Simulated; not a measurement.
mer-Sm(maa)3 (C₁₅H₂₁O₉Sm). Total charge 0; sextet. Geometry r2SCAN-D4/def2-SVP, basis def2-TZVP.

| run | HOMO (eV) | LUMO (eV) |
| --- | --- | --- |
| A | -8.49 | -0.21 |
| B | -5.11 | -4.52 |
| C | -6.31 | -2.53 |
| D | -5.42 | -4.17 |

In the def2 sets Sm takes a core potential; there is no spin–orbit coupling. Single mean-field runs in def2-TZVP are fitted with def2-universal-jkfit. With an open 4f shell the SCF may have ended on a state above the lowest.

HOMO and LUMO are taken over both spins.

Task: The runs used PBE, PBE0, r2SCAN, ωB97X-V. Estimate which is which.

Result: A ωB97X-V (range-separated); B PBE (0 % exact exchange); C PBE0 (25 % exact exchange); D r2SCAN (0 % exact exchange). Exact exchange lowers occupied and raises empty levels; among semilocal functionals meta-GGAs tend to open the gap a little, and such runs are hard to tell apart. The gap grows from 0.60 eV (PBE) to 8.28 eV (ωB97X-V).

Run times: 4 timed runs behind this (inputs of 46 atoms) took 45 s to 1.9 min of wall time each, on one NVIDIA H100 GPU, with 5 threads of AMD EPYC 7R13. The hosts and some GPUs were shared, so the times are rough. The program was a development build.
